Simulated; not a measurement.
Reactions of `BC1C[SiH2]1`.

Computed with an electronic-structure code on PBE0-D4/def2-TZVP structures; ΔE is electronic, products minus reactants. CCSD(T)/CBS adds triple-zeta CCSD(T) − MP2 to the extrapolated MP2 energy (def2 sets, frozen cores). This one scheme is used for every species. Functionals use def2-TZVPP. For Ge outer-core shells are correlated without core-valence functions, which leaves a few kJ/mol of doubt a bond. Scalar relativity is left out up to krypton. Each species was taken in one conformer, which may not be the lowest.

```json
{"reaction": "`BC1C[SiH2]1` + propene → `BC(=C)C` + `C1C[SiH2]1`", "PBE0-D4 (kcal/mol)": "11.7", "ωB97X-V (kcal/mol)": "9.5", "CCSD(T)/CBS(def2) (kcal/mol)": "10.7"}
{"reaction": "`BC1C[SiH2]1` + `C[NH][GeH3]` → `B[N](C)[GeH3]` + `C1C[SiH2]1`", "PBE0-D4 (kcal/mol)": "-20.6", "ωB97X-V (kcal/mol)": "-22.8", "CCSD(T)/CBS(def2) (kcal/mol)": "-22.1"}
{"reaction": "`BC1C[SiH2]1` + `CNCF` → `BN(C)CF` + `C1C[SiH2]1`", "PBE0-D4 (kcal/mol)": "-17.3", "ωB97X-V (kcal/mol)": "-19.6", "CCSD(T)/CBS(def2) (kcal/mol)": "-18.9"}
{"reaction": "`BC1C[SiH2]1` + `OCF` → `BOCF` + `C1C[SiH2]1`", "PBE0-D4 (kcal/mol)": "-14.6", "ωB97X-V (kcal/mol)": "-18.1", "CCSD(T)/CBS(def2) (kcal/mol)": "-16.5"}
{"reaction": "`BC1C[SiH2]1` + `[CH3][Ge]([NH2])([F])[Cl]` → `B[C@@H]1C[Si@@H]1F` + `[CH3][GeH]([NH2])[Cl]`", "PBE0-D4 (kcal/mol)": "-7.5", "ωB97X-V (kcal/mol)": "-8.7", "CCSD(T)/CBS(def2) (kcal/mol)": "-8.9"}
{"reaction": "`BC1C[SiH2]1` + `C[SiH](F)Cl` → `BC[SiH](F)Cl` + `C1C[SiH2]1`", "PBE0-D4 (kcal/mol)": "12.9", "ωB97X-V (kcal/mol)": "10.7", "CCSD(T)/CBS(def2) (kcal/mol)": "12.2"}
{"reaction": "`BC1C[SiH2]1` + `C1N[SiH2]1` → `BN1C[SiH2]1` + `C1C[SiH2]1`", "PBE0-D4 (kcal/mol)": "-17.9", "ωB97X-V (kcal/mol)": "-20.1", "CCSD(T)/CBS(def2) (kcal/mol)": "-18.5"}
{"reaction": "`BC1C[SiH2]1` + NH₃ → `NC1C[SiH2]1` + BH₃", "PBE0-D4 (kcal/mol)": "37.0", "ωB97X-V (kcal/mol)": "33.2", "CCSD(T)/CBS(def2) (kcal/mol)": "36.0"}
{"reaction": "`BC1C[SiH2]1` + HCl → `ClC1C[SiH2]1` + BH₃", "PBE0-D4 (kcal/mol)": "35.1", "ωB97X-V (kcal/mol)": "31.3", "CCSD(T)/CBS(def2) (kcal/mol)": "33.5"}
{"reaction": "`BC1C[SiH2]1` + `CO[SiH]([SiH3])Cl` → `BO[SiH]([SiH3])Cl` + `CC1C[SiH2]1`", "PBE0-D4 (kcal/mol)": "-26.5", "ωB97X-V (kcal/mol)": "-28.7", "CCSD(T)/CBS(def2) (kcal/mol)": "-28.7"}
```

Largest T1 diagnostic: 0.014, for `BN1C[SiH2]1`.

Wall-clock times of runs on species here (2 to 12 atoms): PBE0-D4/def2-TZVPP single point (25 runs), 0.2 to 6.5 s each on 2 to 4 threads; wB97X-V/def2-TZVPP single point (25 runs), 0.6 to 16 s each on 2 to 4 threads; PBE0-D4/def2-TZVP relaxation (25 runs), 0.65 s to 1.7 min each on 2 to 4 threads, plus one NVIDIA H100 GPU for one of the runs; CCSD(T)/def2-TZVPP single point (25 runs), 0.25 s to 9.5 min each on 2 to 4 threads, plus one NVIDIA H100 GPU for one of the runs; PBE0-D4/def2-TZVP vibrational analysis (22 runs), 1.5 s to 5 min each on 2 to 4 threads, plus one NVIDIA H100 GPU for one of the runs. They ran on various AMD EPYC, Arm Neoverse and Intel Xeon processors (where recorded). Some hosts and some GPUs were shared, and the program was a development build.
